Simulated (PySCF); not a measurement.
# Field gradients at the hydrogen positions

Species: C5H7O3S (charge -1).
Cartesian coordinates in Å at the GFN2-xTB level; atoms count from 1:
```xyz
16
C5H7O3S angstrom
O      1.8132    1.1149    1.4157
S      2.0108    0.6180    0.0548
O      1.6433    1.5761   -0.9843
O      3.3136   -0.0122   -0.1533
C      0.8057   -0.7469   -0.0964
C     -0.0378   -0.7219   -1.3412
C     -0.5816   -0.2841   -0.0380
C     -1.2489    0.9079    0.5200
C     -1.7861   -0.4809    0.8018
H      1.1309   -1.6703    0.3577
H      0.2252    0.0484   -2.0528
H     -0.3820   -1.6556   -1.7742
H     -0.7224    1.4301    1.3039
H     -1.8133    1.5488   -0.1436
H     -2.7125   -0.7746    0.3220
H     -1.6659   -0.8888    1.7964
```

Level: PBE0/pcSseg-1 (PySCF, non-relativistic); Q(2H) = 0.00286 b; rigid geometry, the same for H and D, with no vibrational averaging.

Question: Rank these positions by the coupling χzz of a deuteron there, largest first.
A. H11 (methylene hydrogen)
B. H10 (methine hydrogen)
C. H15 (methylene hydrogen)

Answer: B (227 kHz), C (222 kHz), A (216 kHz).

What are Vzz, η and χzz (234.96 MHz × Q × Vzz) at all hydrogens?

| atom | bonded to | bond length (Å) | Vzz (au) | η | χzz (kHz) |
| --- | --- | --- | --- | --- | --- |
| H10 | C5 | 1.079 | 0.3371 | 0.05 | 227 |
| H11 | C6 | 1.081 | 0.3215 | 0.05 | 216 |
| H12 | C6 | 1.085 | 0.3288 | 0.06 | 221 |
| H13 | C8 | 1.079 | 0.3249 | 0.09 | 218 |
| H14 | C8 | 1.081 | 0.3337 | 0.07 | 224 |
| H15 | C9 | 1.084 | 0.3300 | 0.07 | 222 |
| H16 | C9 | 1.082 | 0.3322 | 0.07 | 223 |

Isolated species at its GFN2-xTB geometry (one conformer only). The pcSseg-1 basis has no diffuse functions, a weakness for an anion. GFN2-xTB bond lengths can be off by several hundredths of an ångström, more for odd bonds, and the gradients follow them. A larger basis could move these couplings by a tenth or more.

Time and hardware: the PBE0/pcSseg-1 NMR shielding run behind this (16 atoms in its input) took 51 s on one thread of Arm Neoverse V1, with a peak memory of 0.85 GiB. The host was shared with other jobs.
